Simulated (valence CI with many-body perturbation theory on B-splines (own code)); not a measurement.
Which ion has this spectrum?

A relativistic CI+MBPT calculation for an atom or ion with 51 electrons gives these levels (cm⁻¹):

| J | Parity | E | g |
| --- | --- | --- | --- |
| 5/2 | odd | 0.0 | 0.65 |
| 7/2 | odd | 55308 | 0.93 |
| 5/2 | odd | 67062 | 0.94 |
| 3/2 | odd | 72413 | 0.87 |
| 1/2 | odd | 81017 | -0.28 |
| 9/2 | odd | 86377 | 1.03 |
| 15/2 | odd | 95330 | 1.01 |
| 11/2 | odd | 100558 | 1.05 |
| 7/2 | odd | 104374 | 1.19 |
| 13/2 | odd | 106730 | 1.04 |
| 9/2 | odd | 123510 | 1.19 |
| 5/2 | odd | 136853 | 1.28 |
| 11/2 | odd | 142102 | 1.20 |
| 9/2 | odd | 148177 | 0.98 |

The energies are calculated, and their last digits are not significant.

Which is it?
A. Rn35+
B. Ra37+
C. Th39+
D. Pa40+

B. Ra37+, ground level (4f5/2^5) J=5/2.

The calculation behind this needed 6.2 min on one thread of Intel Xeon at 2.3 GHz. The host was shared with other jobs.
